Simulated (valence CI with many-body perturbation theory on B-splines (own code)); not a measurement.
# E1 line list for Rg⁹⁶⁺

Method: relativistic CI+MBPT: five valence electrons over a frozen Dirac-Fock core [Ne], a basis of 9 s, 9 p, 8 d, 6 f, 3 g, 1 h functions for each j, with the one-electron correlation potential Σ1, the two-electron term Σ2, the three-electron term Σ3, Breit, model QED; selected CI, second order for the rest (own B-spline code, finite nucleus).

No measured spectrum was set against this ion. As an estimate, large intervals hold to a few tenths of a per cent, small ones and those within an open d or f shell to about a per cent. Among the levels kept, up to 620 cm⁻¹ of a level comes from second order outside the variational space, and about a tenth of that is noise between levels of different J, which matters for small intervals. The start configuration was taken from a lighter ion of the sequence.

Lines 101 to 150 of 223 in falling wavelength, among levels below 34734 × 10³ cm⁻¹, chosen from the strongest by gf and those to the six lowest levels. Wavelengths and rates use the calculated energies. Electric multipoles are in the length gauge, E1 and E2 with the static RPA response of the core. Weak lines are less certain than strong ones. Lines between different terms over intervals too small for the method are left out, as are lines whose strength nearly cancels. The highest levels of a list are the least certain.

Levels are named by their leading jj configuration (3d3/2^4 stands for four electrons in 3d with j = 3/2), which in mixed levels can hold well under half, so a name can repeat and another be missing. Letters in brackets count levels of one name in rising energy.

| λ vac (nm) | Upper | Lower | A (s⁻¹) | S (a.u.) with core polarisation | S without |
| --- | --- | --- | --- | --- | --- |
| 1.469 | (3s 3p1/2^2 3p3/2 3d5/2) J=7/2 [b] | (3s^2 3p1/2 3p3/2 3d3/2) J=5/2 [b] | 2.03e+11 | 2.54e-03 | 2.56e-03 |
| 1.444 | (3s^2 3p1/2 3d3/2 3d5/2) J=1/2 | (3s^2 3p1/2 3p3/2 3d3/2) J=1/2 [c] | 1.68e+11 | 4.98e-04 | 5.02e-04 |
| 1.417 | (3s^2 3p1/2 3d3/2 3d5/2) J=5/2 [b] | (3s^2 3p1/2 3p3/2 3d3/2) J=5/2 [b] | 9.11e+10 | 7.68e-04 | 7.73e-04 |
| 1.401 | (3s^2 3p1/2 3p3/2 3d5/2) J=3/2 [a] | (3s^2 3p1/2 3p3/2^2) J=1/2 | 1.54e+10 | 8.33e-05 | 8.39e-05 |
| 1.394 | (3s^2 3p1/2 3p3/2 3d5/2) J=7/2 [a] | (3s^2 3p1/2 3p3/2^2) J=5/2 | 8.25e+09 | 8.83e-05 | 8.89e-05 |
| 1.380 | (3s 3p1/2^2 3p3/2 3d5/2) J=3/2 [a] | (3s^2 3p1/2 3p3/2 3d3/2) J=3/2 [b] | 1.78e+11 | 9.22e-04 | 9.29e-04 |
| 1.363 | (3s 3p1/2^2 3p3/2 3d5/2) J=3/2 [a] | (3s^2 3p1/2 3p3/2 3d3/2) J=1/2 [a] | 1.62e+11 | 8.08e-04 | 8.14e-04 |
| 1.358 | (3s^2 3p1/2 3p3/2 3d5/2) J=3/2 [a] | (3s^2 3p1/2 3p3/2^2) J=5/2 | 2.18e+11 | 1.08e-03 | 1.09e-03 |
| 1.349 | (3s^2 3p1/2 3p3/2 3d5/2) J=5/2 [a] | (3s^2 3p1/2 3p3/2^2) J=5/2 | 1.44e+12 | 1.05e-02 | 1.06e-02 |
| 1.348 | (3s^2 3p1/2 3d3/2 3d5/2) J=5/2 [a] | (3s^2 3p1/2 3p3/2 3d3/2) J=7/2 | 6.40e+10 | 4.65e-04 | 4.68e-04 |
| 1.345 | (3s^2 3p1/2 3d3/2 3d5/2) J=7/2 [a] | (3s^2 3p1/2 3p3/2 3d3/2) J=7/2 | 6.54e+11 | 6.28e-03 | 6.33e-03 |
| 1.343 | (3s 3p1/2^2 3p3/2 3d5/2) J=3/2 [a] | (3s^2 3p1/2 3p3/2 3d3/2) J=3/2 [a] | 8.94e+11 | 4.28e-03 | 4.31e-03 |
| 1.342 | (3s^2 3p1/2 3d3/2 3d5/2) J=5/2 [c] | (3s^2 3p1/2 3p3/2 3d3/2) J=3/2 [c] | 2.99e+12 | 2.14e-02 | 2.16e-02 |
| 1.335 | (3s^2 3p1/2 3p3/2 3d5/2) J=3/2 [a] | (3s^2 3p1/2 3p3/2^2) J=3/2 | 1.94e+12 | 9.13e-03 | 9.20e-03 |
| 1.326 | (3s^2 3p1/2 3p3/2 3d5/2) J=5/2 [a] | (3s^2 3p1/2 3p3/2^2) J=3/2 | 6.58e+11 | 4.55e-03 | 4.58e-03 |
| 1.325 | (3s^2 3p1/2 3d3/2 3d5/2) J=5/2 [b] | (3s^2 3p1/2 3p3/2 3d3/2) J=7/2 | 6.19e+10 | 4.27e-04 | 4.31e-04 |
| 1.325 | (3s 3p1/2^2 3p3/2 3d5/2) J=5/2 | (3s 3p1/2^2 3p3/2^2) J=5/2 | 2.08e+12 | 1.43e-02 | 1.44e-02 |
| 1.323 | (3s^2 3p1/2 3d3/2 3d5/2) J=5/2 [a] | (3s^2 3p1/2 3p3/2 3d3/2) J=5/2 [a] | 7.91e+11 | 5.43e-03 | 5.47e-03 |
| 1.323 | (3s^2 3p1/2^2 3d5/2) J=5/2 | (3s^2 3p1/2^2 3p3/2) J=3/2 | 3.07e+12 | 2.11e-02 | 2.12e-02 |
| 1.322 | (3s^2 3p1/2 3p3/2 3d5/2) J=3/2 [b] | (3s^2 3p1/2 3p3/2^2) J=1/2 | 2.99e+12 | 1.36e-02 | 1.37e-02 |
| 1.321 | (3s^2 3p1/2 3d3/2 3d5/2) J=3/2 [b] | (3s^2 3p1/2 3p3/2 3d3/2) J=3/2 [c] | 7.53e+11 | 3.43e-03 | 3.45e-03 |
| 1.321 | (3s 3p1/2^2 3p3/2 3d5/2) J=3/2 [b] | (3s^2 3p1/2 3p3/2 3d3/2) J=1/2 [b] | 1.21e+12 | 5.51e-03 | 5.55e-03 |
| 1.320 | (3s^2 3p1/2 3d3/2 3d5/2) J=7/2 [a] | (3s^2 3p1/2 3p3/2 3d3/2) J=5/2 [a] | 2.50e+12 | 2.27e-02 | 2.29e-02 |
| 1.318 | (3s^2 3p1/2 3d3/2 3d5/2) J=5/2 [b] | (3s^2 3p1/2 3p3/2 3d3/2) J=3/2 [b] | 2.58e+12 | 1.75e-02 | 1.77e-02 |
| 1.317 | (3s^2 3p1/2 3p3/2 3d5/2) J=1/2 | (3s^2 3p1/2 3p3/2^2) J=1/2 | 3.56e+12 | 8.03e-03 | 8.10e-03 |
| 1.317 | (3s^2 3p1/2 3d3/2 3d5/2) J=9/2 | (3s^2 3p1/2 3p3/2 3d3/2) J=7/2 | 3.11e+12 | 3.51e-02 | 3.53e-02 |
| 1.316 | (3s^2 3p1/2 3p3/2 3d5/2) J=5/2 [b] | (3s^2 3p1/2 3p3/2^2) J=5/2 | 9.61e+11 | 6.48e-03 | 6.54e-03 |
| 1.315 | (3s^2 3p1/2 3d3/2 3d5/2) J=3/2 [a] | (3s^2 3p1/2 3p3/2 3d3/2) J=3/2 [b] | 1.58e+12 | 7.09e-03 | 7.15e-03 |
| 1.312 | (3s^2 3p1/2 3d3/2 3d5/2) J=3/2 [a] | (3s^2 3p1/2 3p3/2 3d3/2) J=1/2 [b] | 6.94e+11 | 3.10e-03 | 3.12e-03 |
| 1.311 | (3s 3p1/2^2 3p3/2 3d5/2) J=1/2 | (3s^2 3p1/2 3p3/2 3d3/2) J=1/2 [a] | 2.69e+12 | 5.99e-03 | 6.03e-03 |
| 1.310 | (3s^2 3p1/2 3d3/2 3d5/2) J=3/2 [b] | (3s^2 3p1/2 3p3/2 3d3/2) J=1/2 [c] | 2.31e+12 | 1.03e-02 | 1.03e-02 |
| 1.309 | (3s 3p1/2^2 3p3/2 3d5/2) J=7/2 [a] | (3s 3p1/2^2 3p3/2^2) J=5/2 | 3.31e+12 | 2.93e-02 | 2.95e-02 |
| 1.308 | (3s 3p1/2^2 3p3/2 3d5/2) J=3/2 [b] | (3s^2 3p1/2 3p3/2 3d3/2) J=1/2 [a] | 1.44e+12 | 6.37e-03 | 6.42e-03 |
| 1.307 | (3s^2 3p1/2 3d3/2 3d5/2) J=5/2 [a] | (3s^2 3p1/2 3p3/2 3d3/2) J=3/2 [a] | 2.97e+12 | 1.96e-02 | 1.98e-02 |
| 1.305 | (3s^2 3p1/2 3p3/2 3d5/2) J=7/2 [b] | (3s^2 3p1/2 3p3/2^2) J=5/2 | 5.15e+12 | 4.52e-02 | 4.55e-02 |
| 1.304 | (3s^2 3p1/2 3d3/2 3d5/2) J=1/2 | (3s^2 3p1/2 3p3/2 3d3/2) J=3/2 [b] | 6.07e+11 | 1.33e-03 | 1.34e-03 |
| 1.302 | (3s^2 3p1/2 3d3/2 3d5/2) J=1/2 | (3s^2 3p1/2 3p3/2 3d3/2) J=1/2 [b] | 2.54e+12 | 5.53e-03 | 5.57e-03 |
| 1.301 | (3s^2 3p1/2 3d3/2 3d5/2) J=5/2 [b] | (3s^2 3p1/2 3p3/2 3d3/2) J=5/2 [a] | 6.49e+11 | 4.23e-03 | 4.26e-03 |
| 1.300 | (3s^2 3p1/2 3d3/2 3d5/2) J=3/2 [a] | (3s^2 3p1/2 3p3/2 3d3/2) J=1/2 [a] | 4.77e+11 | 2.07e-03 | 2.08e-03 |
| 1.298 | (3s^2 3p1/2 3d3/2 3d5/2) J=3/2 [a] | (3s^2 3p1/2 3p3/2 3d3/2) J=5/2 [a] | 3.75e+11 | 1.62e-03 | 1.63e-03 |
| 1.297 | (3s 3p1/2^2 3p3/2 3d5/2) J=3/2 [a] | (3s 3p1/2^2 3p3/2^2) J=5/2 | 4.20e+11 | 1.81e-03 | 1.82e-03 |
| 1.294 | (3s^2 3p1/2 3p3/2 3d5/2) J=5/2 [b] | (3s^2 3p1/2 3p3/2^2) J=3/2 | 4.91e+12 | 3.15e-02 | 3.17e-02 |
| 1.294 | (3s^2 3p1/2 3d3/2 3d5/2) J=5/2 [c] | (3s^2 3p1/2 3p3/2 3d3/2) J=5/2 [b] | 3.51e+11 | 2.25e-03 | 2.26e-03 |
| 1.293 | (3s 3p1/2^2 3p3/2 3d5/2) J=1/2 | (3s^2 3p1/2 3p3/2 3d3/2) J=3/2 [a] | 2.90e+11 | 6.19e-04 | 6.23e-04 |
| 1.292 | (3s^2 3p1/2 3d3/2 3d5/2) J=7/2 [b] | (3s^2 3p1/2 3p3/2 3d3/2) J=5/2 [b] | 3.10e+12 | 2.64e-02 | 2.66e-02 |
| 1.290 | (3s^2 3p1/2 3d3/2 3d5/2) J=1/2 | (3s^2 3p1/2 3p3/2 3d3/2) J=1/2 [a] | 2.39e+11 | 5.06e-04 | 5.10e-04 |
| 1.289 | (3s 3p1/2^2 3p3/2 3d5/2) J=3/2 [b] | (3s^2 3p1/2 3p3/2 3d3/2) J=3/2 [a] | 2.76e+11 | 1.17e-03 | 1.18e-03 |
| 1.285 | (3s^2 3p1/2 3d3/2 3d5/2) J=5/2 [b] | (3s^2 3p1/2 3p3/2 3d3/2) J=3/2 [a] | 5.50e+11 | 3.46e-03 | 3.49e-03 |
| 1.284 | (3s^2 3p1/2 3p3/2 3d5/2) J=3/2 [b] | (3s^2 3p1/2 3p3/2^2) J=5/2 | 3.99e+11 | 1.67e-03 | 1.68e-03 |
| 1.283 | (3s 3p1/2^2 3p3/2 3d5/2) J=7/2 [b] | (3s 3p1/2^2 3p3/2^2) J=5/2 | 1.37e+12 | 1.14e-02 | 1.15e-02 |

Run time: the run behind this took 3.8 min on one thread of Intel Xeon Platinum 8259CL (Skylake/Cascade Lake). The host was shared, so the time is rough.
